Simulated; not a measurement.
`[AlH2][O]CCCl` + H₂ → `C[O][AlH2]` + `CCl` at 500 K and 1 bar (hydrogenolysis of a C–C bond).

Program: an electronic-structure code. Geometries: PBE0-D4/def2-TZVP. ΔE: electronic, gas phase. CCSD(T)/CBS is the MP2 limit (def2-TZVPP, def2-QZVPP) plus CCSD(T) − MP2 in def2-TZVPP, frozen cores. This one scheme is used for every species. One conformer a species, not always the lowest.

| species | CCSD(T)/CBS energy (Eh) | H − E (kJ/mol) | S (J/(mol·K)) |
| --- | --- | --- | --- |
| `[AlH2][O]CCCl` | -856.71096 | 245.6 | 426.2 |
| H₂ | -1.17544 | 41.0 | 145.5 |
| `C[O][AlH2]` | -358.26893 | 179.4 | 342.0 |
| `CCl` | -499.63220 | 119.3 | 258.4 |

H − E and S are ideal-gas, rigid-rotor, harmonic terms from PBE0-D4/def2-TZVP, for one conformer and one mirror image of each species. For small species the MP2-based limit differs from directly extrapolated CCSD(T) by up to some mEh (0.8 for H₂); such offsets cancel only in part. 1 Eh = 2625.50 kJ/mol, R = 8.31446 J/(mol·K).

Problem. By hand: ΔE, ΔH, ΔS and ΔG.

Solution. ΔE = (-358.26893) + (-499.63220) − (-856.71096) − (-1.17544) = -0.01473 Eh = -38.7 kJ/mol. Δ(H − E) = 179.4 + 119.3 − 245.6 − 41.0 = 12.1, so ΔH = -26.6 kJ/mol. ΔS = 342.0 + 258.4 − 426.2 − 145.5 = 28.7 J/(mol·K). ΔG = -26.6 − 500 × (28.7)/1000 = -41.0 kJ/mol.

Problem. By hand: the equilibrium constant, and the temperature at which ΔG would vanish if ΔH and ΔS stayed fixed.

Solution. log₁₀ K = −ΔG/(RT ln 10) = 4.3. ΔH and −TΔS have one sign here, so there is no such temperature.

TΔS isn't small against ΔH here. A doubt of 5 kJ/mol in ΔE shifts log₁₀ K by 0.5 here. Other conformers and mirror images would add mixing entropy, several J/(mol·K) or more a flexible species. Modes under 60 cm⁻¹, often nearly free rotors, make the harmonic entropy too high. These are equilibria of isolated gas molecules and say nothing of rates. Largest T1 diagnostic: 0.012 (customary marks: 0.02 for closed shells, 0.045 for open ones).

Wall-clock times of runs on species here (2 to 11 atoms): PBE0-D4/def2-TZVPP single point (4 runs), 0.05 to 4.4 s each on 2 to 4 threads; PBE0-D4/def2-TZVP relaxation (4 runs), 0.15 to 54 s each on 2 to 4 threads; CCSD(T)/def2-QZVPP single point (2 runs), 0.15 to 28 s each on 2 threads; PBE0-D4/def2-TZVP vibrational analysis (4 runs), 0.15 s to 3.1 min each on 2 to 4 threads. They ran on Arm Neoverse V1 or Arm Neoverse V2 (where recorded). Some hosts were shared, and the program was a development build.
